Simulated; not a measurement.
Br2+, configuration [Ar] 3d9.5 4s2 4p3 5p0.5 (fractional occupations, a model configuration). Calculated with a radial shooting solver on a logarithmic mesh with Libxc functionals: Dirac Kohn-Sham, OLYP, spin-unpolarised, spherical densities, finite nucleus; open shells fill j = l - 1/2 first; Fermi nuclear charge, rms radius 4.1629 fm.

Unscreened Slater integrals over Kohn-Sham orbitals (cm^-1). Large and small components are both included. Empty in this configuration: 4d3/2.

integral          value
F0(5p1/2,5p1/2)   43382
F0(5p1/2,4p3/2)   54838
G2(5p1/2,4p3/2)  4309.1
F0(5p1/2,4p1/2)   54949
G0(5p1/2,4p1/2)  3281.4
F0(5p1/2,4s1/2)   55785
G1(5p1/2,4s1/2)  5004.6
F0(5p1/2,4d3/2)   51352
G1(5p1/2,4d3/2)   12043
F0(4p3/2,4p3/2)  111030
F2(4p3/2,4p3/2)   58835
F0(4p3/2,4p1/2)  111900
G2(4p3/2,4p1/2)   59239
F0(4p3/2,4s1/2)  118470
G1(4p3/2,4s1/2)   79559
F0(4p3/2,4d3/2)   86622
F2(4p3/2,4d3/2)   40312
G1(4p3/2,4d3/2)   47694
G3(4p3/2,4d3/2)   28937
F0(4p1/2,4p1/2)  112800
F0(4p1/2,4s1/2)  119570
G1(4p1/2,4s1/2)   80949
F0(4p1/2,4d3/2)   86993
G1(4p1/2,4d3/2)   46995
F0(4s1/2,4s1/2)  127940
F0(4s1/2,4d3/2)   89764
G2(4s1/2,4d3/2)   30856
F0(4d3/2,4d3/2)   73785
F2(4d3/2,4d3/2)   37502

Time and hardware: the calculation behind this took 0.18 s on one thread (processor not recorded).
